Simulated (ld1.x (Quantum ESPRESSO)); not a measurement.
What one change does to a pseudopotential (At (Z = 85), TM semilocal)

ld1.x (Quantum ESPRESSO) 7.5 input, shortened:

```
&input
   title='At', zed=85., rel=1, dft='PZ', iswitch=3,
   config='[Xe] 4f14 5d10 6s2 6p5'
 /
 &inputp
   pseudotype=1, tm=.true., lloc=0,
   nlcc=.true., new_core_ps=.true., rcore=0.85
 /
3
6P  2  1   5.00   0.00  2.20  2.20  0.0
5D  3  2  10.00   0.00  1.55  1.55  0.0
6S  1  0   2.00   0.00  1.50  1.50  0.0
 &test
   configts(1)='5d10 6s2 6p5'
 /
```

All-electron outer shells of the reference configuration (LDA (PZ), scalar-relativistic, ld1.x):

```
shell  level (eV)  outermost node (bohr)  outermost maximum (bohr)
   5s     -186.73                   0.43                      0.74
   5p     -116.90                   0.46                      0.81
   5d      -39.73                   0.49                      0.97
   6s      -19.66                   0.93                      1.70
   6p       -6.85                   1.07                      2.16
```

Change: wave 6s (bound): rc 1.50 bohr becomes 6s (bound): rc 1.24 bohr.

Cutoffs: the cutoffs (Ry, on a coarse ladder) from which the occupation-weighted sum of valence levels, in a spherical-Bessel basis at the reference potential, stays within 10 and 1 mRy of its value at 400 Ry; they do not see the model core or the augmentation charge, which bear on the density cutoff. Errors are all-electron minus pseudo energies relative to the spin-unpolarised reference configuration.

Q: What does the change do?

A: The potential gets harder (70 Ry and 120 Ry → 160 Ry and 300 Ry); a bound ghost appears in s, which as a rule spoils a file; the number of tests that count goes from 9 to 8; of the 8 tests that both files solve, the error grows in 5 and shrinks in 1 by more than 15 % and 0.3 meV (median size 3.9 → 6.1 meV); the range in which the s phases agree narrows (upper end 1.7 → -1.1). A smaller radius makes the pseudo-wave follow the all-electron one further in, where it bends more sharply, so more plane waves are needed. A semilocal file is local in each channel, so a ghost entry of none says nothing of the separable form that plane-wave codes build from it.

```tsv
quantity	base	changed
cutoff, loose	70 Ry	160 Ry
cutoff, tight	120 Ry	300 Ry
loose cutoff by channel (10 mRy a level)	p 12 Ry, d 55 Ry, s 35 Ry	p 12 Ry, d 55 Ry, s 140 Ry
bound ghosts	none	s (extra level of the local part)
tests counted (converged, no solver errors)	9 of 9	8 of 9
error for 5d10 6s2 6p4, meV [ΔE 10.69 eV]	-3.4	-3.7
error for 5d10 6s2 6p3, meV [ΔE 29.65 eV]	-5.1	-6.3
error for 5d10 6s2 6p2, meV [ΔE 57.61 eV]	-4.7	-7.1
error for 5d10 6s2 6p1, meV [ΔE 95.13 eV]	-4.0	-6.0
error for 5d10 6s2 6p4.5, meV [ΔE 4.37 eV]	-1.7	-1.7
error for 5d9 6s2 6p5, meV [ΔE 46.50 eV]	-134	+109
error for 5d10 6s2 6p5 (spin-polarised), meV [ΔE -0.11 eV]	+1.6	+2.5
error for 5d10 6s2 6p4 (spin-polarised), meV [ΔE 10.18 eV]	+3.9	+8.7
s: phases at 2.40 bohr within 0.05 rad from the reference energy up to (Ry; the scan ends near 5)	1.7	-1.1
p: phases at 2.40 bohr within 0.05 rad from the reference energy up to (Ry; the scan ends near 5)	3.8	3.8
d: phases at 2.40 bohr within 0.05 rad from the reference energy up to (Ry; the scan ends near 5)	to the end of the scan	to the end of the scan
```

Changed file: Tests not counted: 5d9 6s2 6p6 (solver errors, printed error -1771 eV). A true bound ghost makes a file unfit for plane-wave use even where its test errors are small: the radial tests pick states by their node count and pass the ghost by. Where a test does run into it, the solver fails or the error is huge.

Of two timed runs behind this, the shorter took 2.2 s of wall time and the longer 2.6 s, on one thread (processor not recorded).
